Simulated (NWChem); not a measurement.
```csv
,SMILES,formula,geometry optimised at
A,Cl[Te]Cl,TeCl2,PBE0/def2-SVP
B,[NH2][Pb][Br],"PbNH2Br, singlet",PBE0/def2-SVP
C,[Cl][Hg][Cl],HgCl2,PBE0/def2-SVP
D,[SH][Ge][SH],"GeH2S2, singlet",PBE0/def2-SVP
```

Q: Rank by lowest singlet excitation energy, lowest first, as NWChem gives it at CAM-B3LYP/def2-SVPD, TDA; def2 core potentials past Kr. Flexible species stand in one conformer each, which need not be the lowest.

A: A (2.38 eV), D (3.84 eV), B (4.21 eV), C (5.11 eV)
